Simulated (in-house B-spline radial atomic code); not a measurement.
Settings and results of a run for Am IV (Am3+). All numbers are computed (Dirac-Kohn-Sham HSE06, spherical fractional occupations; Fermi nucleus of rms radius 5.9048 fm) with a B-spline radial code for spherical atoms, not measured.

Command:
```bash
python run_scf.py task.json out
```
Settings (nuclear radius in fm, mass in u):
```
Z                95
configuration    [Rn] 5f6
hamiltonian      dirac
method           hse06
spin_polarised   False
nucleus          fermi
rms_radius       5.9048
atomic_mass      243.06138
speed_of_light   137.035999084
```

Output (hartree, bohr):
```
 radial grid: 77 intervals, B-splines of order 8, outer radius 51.8919 bohr

 iter        energy (Eh)    residual
    1      -30474.830288    1.86e+00
    2      -30484.749044    5.41e-01
    3      -30491.278706    1.32e-01
    4      -30491.713930    4.06e-02
    5      -30491.752511    2.08e-02
    6      -30491.761420    4.61e-03
    7      -30491.761719    2.24e-03
    8      -30491.761958    2.45e-04
    9      -30491.761961    7.01e-06
   10      -30491.761961    7.60e-07

 total energy                    -30491.76196
 kinetic                           37947.6540
 electron-nucleus                 -79166.0557
 Hartree                           11231.0866
 exact exchange                     -121.5834
 exchange-correlation               -382.8635

 first-order corrections (not in the total)
   Gaunt                            47.3192
   retardation                      -4.9728
   frequency dependence             -1.1663
   self-energy                      39.0528
   Uehling                         -10.2339
   Wichmann-Kroll                    0.5647
   recoil                            0.0385

 orbital      occ     eigenvalue          <r>       <r^2>       <1/r>       r_max    small
 1s1/2      2.000     -4605.2033    0.0130175 0.000239108      129.78    0.007663  1.37e-01
 2s1/2      2.000      -873.3368    0.0537891  0.00350151     33.0644     0.04622  3.26e-02
 2p1/2      2.000      -843.6338     0.043347  0.00239367     33.0525     0.03268  3.28e-02
 2p3/2      4.000      -678.4438    0.0539847  0.00355389     23.6502     0.04199  2.73e-02
 3s1/2      2.000      -224.3130     0.140189   0.0226595     11.9937      0.1306  1.12e-02
 3p1/2      2.000      -210.6086     0.131423   0.0202796     11.9072      0.1207  1.12e-02
 3p3/2      4.000      -172.1313     0.150488   0.0263496      9.4197       0.139  9.61e-03
 3d3/2      4.000      -150.3955     0.129565   0.0197038     9.31765      0.1067  9.49e-03
 3d5/2      6.000      -142.7454     0.135145     0.02131     8.83225      0.1116  9.10e-03
 4s1/2      2.000       -59.4117      0.30379    0.104325     5.14269      0.2903  4.12e-03
 4p1/2      2.000       -53.1253     0.301503    0.103598     5.03502      0.2859  4.02e-03
 4p3/2      4.000       -42.9003     0.338351    0.130056     4.18912       0.321  3.42e-03
 4d3/2      4.000       -32.8763     0.333848    0.128409     4.00999      0.3083  3.21e-03
 4d5/2      6.000       -31.0121     0.344758    0.136703     3.83976      0.3183  3.06e-03
 5s1/2      2.000       -14.2822     0.627985    0.440828     2.29691      0.5986  1.36e-03
 5p1/2      2.000       -11.7541     0.650545    0.475182     2.18678      0.6138  1.26e-03
 5p3/2      4.000        -9.2454     0.728631    0.595712     1.87207       0.685  1.05e-03
 4f5/2      6.000       -17.8161     0.331103    0.127955     3.58193       0.269  2.71e-03
 4f7/2      8.000       -17.3184     0.336416    0.131941       3.518      0.2733  2.65e-03
 5d3/2      4.000        -5.4970      0.80784     0.74094     1.65221      0.7339  8.47e-04
 5d5/2      6.000        -5.1192     0.835273    0.792086     1.58692       0.757  7.99e-04
 6s1/2      2.000        -2.9433      1.37678     2.11551    0.971294       1.265  3.34e-04
 6p1/2      2.000        -2.1703      1.52069     2.59228    0.869321        1.37  2.73e-04
 6p3/2      4.000        -1.7402      1.74162     3.39736    0.739415       1.561  2.08e-04
 5f5/2      2.571        -1.0887      1.23744     1.85495     1.07125      0.9406  3.92e-04
 5f7/2      3.429        -1.0430      1.27099     1.96135     1.04316      0.9591  3.74e-04
```


For the Dirac Hamiltonian the kinetic term is c α·p + (β - 1)c².

Caution: exact exchange at fractional occupations of open shells leaves self-interaction of up to several eV.

Time and hardware: the run behind this took 4 s (wall time) on one thread (processor not recorded).
